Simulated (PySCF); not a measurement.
**Computed structure and properties of [Ac(CO3)]+**

System: [Ac(CO3)]+ (singlet); start: template (C2v). Method: PySCF 2.14.0, RKS BP86, Ac Stuttgart RSC 1997 with ECP60, O def2-SVP, C def2-SVP; non-relativistic Hamiltonian with scalar-relativistic core potentials where named; density fitting; no spin-orbit coupling.

Input of the relaxation:

```python
mol = gto.M(atom='''
Ac     0.00000     0.00000    -0.63066
O      1.10000    -0.00000     1.73624
O     -1.10000     0.00000     1.73624
C      0.00000     0.00000     2.41624
O      0.00000     0.00000     3.66624''',
    basis={'Ac': 'Stuttgart RSC 1997', 'O': 'def2-SVP', 'C': 'def2-SVP'},
    ecp={'Ac': 'Stuttgart RSC 1997'},
    charge=1, spin=0)
mf = dft.RKS(mol, xc='B88,P86')
mf.grids.atom_grid = (50, 194)  # f atoms: unpruned, at least (60, 302)
mf = mf.density_fit()  # fitting sets: Ac AutoAux, O def2-universal-JKFIT, C def2-universal-JKFIT
mf.conv_tol = 1e-08; mf.max_cycle = 55
mf.kernel(dm0)  # dm0: converged density of the start geometry
# quasi-Newton relaxation in Cartesian coordinates to a largest gradient under 0.00045 Eh/bohr, steps kept in the point group
```

Run from Python with OMP_NUM_THREADS=4; the lines above give its settings. Where DIIS fails, smearing, a level shift and second-order steps follow.
It took 59 s on 4 threads of Intel(R) Xeon(R) Platinum 8375C CPU @ 2.90GHz (Ice Lake), with other jobs on the host, from the converged density of the start.

Course of the relaxation:

```json
{"step": "0", "energy above end (eV)": "2.1080", "largest force component within the symmetry (eV/Å)": "5.269"}
{"step": "1", "energy above end (eV)": "1.0736", "largest force component within the symmetry (eV/Å)": "5.135"}
{"step": "2", "energy above end (eV)": "0.1781", "largest force component within the symmetry (eV/Å)": "4.572"}
{"step": "3", "energy above end (eV)": "0.0532", "largest force component within the symmetry (eV/Å)": "1.529"}
{"step": "4", "energy above end (eV)": "0.0100", "largest force component within the symmetry (eV/Å)": "0.579"}
{"step": "5", "energy above end (eV)": "0.0021", "largest force component within the symmetry (eV/Å)": "0.229"}
{"step": "6", "energy above end (eV)": "0.0002", "largest force component within the symmetry (eV/Å)": "0.173"}
{"step": "7", "energy above end (eV)": "0.0000", "largest force component within the symmetry (eV/Å)": "0.013"}
{"step": "8", "energy above end (eV)": "0.0000", "largest force component within the symmetry (eV/Å)": "0.004"}
```

Relaxed geometry (C2v):

```xyz
5

Ac    0.0000    0.0000   -0.2923
O     1.1242    0.0000    1.5887
O    -1.1242    0.0000    1.5887
C     0.0000    0.0000    2.4245
O     0.0000    0.0000    3.6147
```

| contact | Å |
| --- | --- |
| Ac1–O2 (CO3) | 2.191 |

On the finer grid (75, 302):

The HOMO is -10.48 eV. The LUMO is -8.17 eV and the dipole about the centre of mass is 10.51 D. The set of Mulliken populations of Ac1 outside the core potential is s 4.16, p 12.03, d 11.03, f 0.35 and the D3(BJ) dispersion energy (not in the energies) is -0.189 eV.

| atom | Mulliken (e) | Löwdin (e) | spin (e) |
| --- | --- | --- | --- |
| Ac1 | 1.43 | 1.15 | 0.00 |
| O2 | -0.37 | -0.14 | 0.00 |
| O3 | -0.37 | -0.14 | 0.00 |
| C4 | 0.40 | 0.15 | 0.00 |
| O5 | -0.08 | -0.02 | 0.00 |

On the grid (50, 194), as all that follows. Harmonic modes: a minimum; lowest 114 cm⁻¹ (negative: unstable), highest 1888 cm⁻¹, zero-point energy 0.405 eV.

Rigid scan of CO3 along the line from its metal:

distance to the donors' midpoint (Å), energy (eV) and a bar:
```
     1.58      1.826 ################
     1.68      0.729 ######
     1.78      0.165 #
     1.88      0.000 
     1.98      0.132 #
     2.08      0.476 ####
     2.28      1.537 #############
     2.58      3.421 ##############################
```

One start shape was tried, so this needn't be the lowest isomer.
